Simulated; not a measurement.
The numbers below are computed, except where a source is named.
Ca2+, 18 electrons, occupied as [Ne] 3s1.75 3p6 3d0.25 (fractional occupations, a model configuration).

Code: a radial shooting solver on a logarithmic mesh with Libxc functionals. Model: Dirac Kohn-Sham, BLYP, spin-unpolarised, spherical densities, finite nucleus; open shells fill j = l - 1/2 first; Fermi nuclear charge, rms radius 3.4776 fm.

Energy parts (hartree):
total: -679.47506
kinetic: 684.86150
electron-nucleus: -1603.76334
Hartree: 275.28382
exchange-correlation: -35.85704

Orbitals (lengths in bohr, moments of r in powers of bohr; <r^-3> diverges for s and p1/2; r(max) is where P^2 peaks):
orbital  occ.  eigenvalue (hartree)      <r>   r(max)  <r^-3>
1s1/2       2             -145.8135  0.07684  0.05027       -
2s1/2       2             -15.83502   0.3643   0.3000       -
2p1/2       2             -13.00831   0.3260   0.2450       -
2p3/2       4             -12.87250   0.3285   0.2470   184.6
3s1/2    1.75              -2.30428    1.149   0.9897       -
3p1/2       2              -1.60975    1.249    1.037       -
3p3/2       4              -1.59516    1.257    1.043   19.95
3d3/2    0.25              -0.60427    1.739    1.199   1.207
3d5/2       0              -0.60336    1.742    1.201   1.197
4s1/2       0              -0.55676    3.211    2.892       -
4p1/2       0              -0.41611    3.743    3.339       -
4p3/2       0              -0.41426    3.758    3.353   2.535

The highest occupied level is 3d3/2 at -16.443 eV. The density falls to 0.001 e/bohr^3 at r = 3.06 bohr. The electron density at the nucleus is 6157 e/bohr^3.

Timing: the calculation behind this took 0.12 s on one thread (processor not recorded).
